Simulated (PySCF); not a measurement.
## Frontier orbitals and the lowest excitations

C6H10F2O.
Numbering: `[F:1][C@@H:2]1[CH2:3][CH2:4][CH2:5][O:6][CH2:7][C@H:8]1[F:9]` (hydrogens: H10 on C2; H11, H12 on C3; H13, H14 on C4; H15, H16 on C5; H17, H18 on C7; H19 on C8)

Method: PySCF 2.14.0, density-fitted response routines, TDDFT CAM-B3LYP/def2-SVPD, vertical, gas phase, core orbitals frozen in the response. The structure is a single PBE0-D3(BJ)/def2-SVP conformer in the gas phase; no vibrational or solvent corrections.

Frontier orbitals with the atoms that hold most of them (Löwdin shares over 4%, at most four atoms; ? is withheld):

```tsv
orbital	ε (eV)	atoms
HOMO-3	-11.08	F1 28%, C3 19%, C2 19%, H10 8%
HOMO-2	-10.90	O6 18%, C5 11%, F1 10%, C8 8%
HOMO-1	-10.51	O6 24%, F9 11%, C2 10%, C8 10%
HOMO	?	?
LUMO	1.17	?
LUMO+1	1.52	H14 12%, H17 10%, C4 10%, H19 8%
LUMO+2	1.89	C3 12%, H11 11%, H12 11%, O6 9%
```

Q: Give the leading atoms of the HOMO.

A: O6 (bonded to 2 C) 52%; C5 (bonded to C, O and 2 H) 8%; C7 (bonded to C, O and 2 H) 8%; C4 (bonded to 2 C and 2 H) 8%. By element: oxygen 52%, carbon 25% or more.

Q: Which atoms hold the LUMO, and with what shares?

A: C5 (bonded to C, O and 2 H) 12%; C4 (bonded to 2 C and 2 H) 10%; H13 (bonded to C) 9%; C3 (bonded to 2 C and 2 H) 8%. By element: carbon 30% or more, hydrogen 9% or more.

Q: What is the HOMO energy, and the HOMO–LUMO gap?

A: ε(HOMO) = -9.26 eV; the gap is 10.43 eV (0.3834 hartree).

Q: How does S1 compare with the orbital gap of 10.43 eV?

A: S1 is at 7.50 eV (f = 0.014), 2.93 eV below the gap, made of HOMO→LUMO (82%). 

Q: Give energy, strength and leading configuration of S1 and S2, and follow the Löwdin shares of the leading atoms from the occupied to the empty orbital.

A: 
- S1 (7.50 eV, f 0.014), HOMO→LUMO (82%): O6 52% → at most 9%, C5 8% → 12%, C4 8% → 10%
- S2 (7.97 eV, f 0.037), HOMO→LUMO+1 (86%): O6 52% → at most 9%, C5 8% → at most 9%, H14 at most 9% → 12%, H17 at most 9% → 10%

Löwdin shares depend on the basis, the more so with diffuse functions.

The run took about 3 min of CPU time (one thread, shared machine).
